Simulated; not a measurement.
Computed with an electronic-structure code on PBE0-D4/def2-TZVP structures; ΔE is electronic, products minus reactants. CCSD(T)/CBS is the MP2 limit (def2-TZVPP, def2-QZVPP) plus CCSD(T) − MP2 in def2-TZVPP, frozen cores. DFT in def2-TZVPP. Elements past krypton have def2 core potentials. For Sn outer-core shells are correlated without core-valence functions, which leaves a few kJ/mol of doubt a bond. Each species was taken in one conformer, which may not be the lowest.

`CCCSCC` + `N[CH2][SnH3]` → `CN[CH2][SnH3]` + `CCCSC`  (substitution at a C–C bond)

| level | ΔE (kJ/mol) | difference from CCSD(T)/CBS |
| --- | --- | --- |
| PBE-D4 | 24.0 | -3.7 |
| r2SCAN-D4 | 25.2 | -2.5 |
| ωB97M-V | 25.9 | -1.8 |
| B2PLYP | 24.5 | -3.2 |
| PBE | 23.4 | -4.3 |
| r2SCAN | 24.9 | -2.8 |
| PBE0 | 24.6 | -3.1 |
| SCS-MP2/def2-TZVPP | 26.1 | -1.6 |
| HF/def2-QZVPP | 23.1 | -4.6 |
| SCS-MP2/def2-QZVPP | 26.9 | -0.8 |
| CCSD(T)/CBS | 27.7 | 0 |

Largest T1 diagnostic among the species: 0.012.

In def2-TZVPP, CCSD(T) changes the Hartree–Fock value by +3.5 kJ/mol (the triples alone add +0.2 kJ/mol) and MP2 changes it by +4.9 kJ/mol.

CCSD(T)/CBS has its own doubt, a few kJ/mol and more with outer-core shells, so smaller differences from it don't rank the levels.

Wall-clock times of runs on species here: PBE0-D4/def2-TZVP vibrational analysis (2 runs), 2 to 4.7 min each. They ran on 2 to 4 threads of Arm Neoverse V2 or Intel Xeon. Shared hosts; development build.
